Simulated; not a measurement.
Program: an electronic-structure code. Geometries: PBE0-D4/def2-TZVP. ΔE: electronic, gas phase. CCSD(T)/CBS adds triple-zeta CCSD(T) − MP2 to the extrapolated MP2 energy (def2 sets, frozen cores). This one scheme is used for every species. For Ge outer-core shells are correlated without core-valence functions, which leaves a few kJ/mol of doubt a bond. Scalar relativity is left out up to krypton. Each species was taken in one conformer, which may not be the lowest.

`F[SiH](F)[CH2][GeH3]` + `BO` → `BOC[SiH](F)F` + GeH₄  (substitution at a C–Ge bond)

`F[SiH](F)[CH2][GeH3]`:

Cartesian coordinates in Å:
```
F 0.828 0.728 2.726
Si 0.386 0.945 1.213
F 1.633 1.596 0.468
C -0.037 -0.658 0.424
Ge -0.412 -0.546 -1.504
H -0.713 1.931 1.204
H -0.923 -1.069 0.918
H 0.781 -1.369 0.572
H -0.999 -1.884 -1.981
H 0.886 -0.249 -2.268
H -1.431 0.575 -1.771
```

`BO`:

Z-matrix (Å, degrees):
```
B
O 1 1.348
H 1 1.196 2 116.8
H 1 1.202 2 120.7 3 -180.0
H 2 0.961 1 113.5 3 180.0
```

`BOC[SiH](F)F`:

Cartesian coordinates in Å:
```
B 0.796 -1.928 0.293
O -0.037 -1.113 -0.373
C -0.694 -0.018 0.256
Si -0.101 1.578 -0.516
F -0.774 2.782 0.271
F -0.581 1.666 -2.023
H 0.994 -1.756 1.467
H 1.309 -2.803 -0.338
H -0.503 -0.014 1.336
H -1.773 -0.130 0.110
H 1.366 1.736 -0.484
```

GeH₄:

Cartesian coordinates in Å:
```
Ge 0.000 0.000 0.000
H -0.202 0.741 1.328
H -0.990 0.538 -1.041
H -0.243 -1.500 0.210
H 1.435 0.221 -0.496
```

```
               species  HF/def2-TZVPP energy (Eh)
`F[SiH](F)[CH2][GeH3]`                -2604.80840
                  `BO`                 -101.37292
        `BOC[SiH](F)F`                 -628.46615
                  GeH₄                -2077.67888
```

**Question.** Work out ΔE.

**Answer.** ΔE = (-628.46615) + (-2077.67888) − (-2604.80840) − (-101.37292) = 0.03629 Eh = +95.3 kJ/mol. CCSD(T)/CBS gives +111.4 kJ/mol.

Largest T1 diagnostic among the species: 0.014.

In def2-TZVPP, CCSD(T) changes the Hartree–Fock value by +13.1 kJ/mol (the triples alone add +0.7 kJ/mol) and MP2 changes it by +23.3 kJ/mol. From PBE to PBE0 (25 % exact exchange), in def2-TZVPP and without D4, ΔE moves by +5.3 kJ/mol.

Wall times of runs on species here (5 to 11 atoms): PBE0-D4/def2-TZVPP single point (4 runs), 0.65 to 6.5 s each on 2 to 4 threads; CCSD(T)/def2-TZVPP single point (4 runs), 2.5 s to 2.3 min each on 2 to 4 threads, plus one NVIDIA H100 GPU for one of the runs; PBE0-D4/def2-TZVP relaxation (4 runs), 2.5 to 29 s each on 2 to 4 threads, plus one NVIDIA H100 GPU for one of the runs; PBE0-D4/def2-TZVP vibrational analysis (2 runs), 13 to 17 s each on 2 threads. They ran on AMD EPYC 7R13 or Intel Xeon Platinum 8488C (where recorded). Some hosts and some GPUs were shared, so the times are rough. The program was a development build.
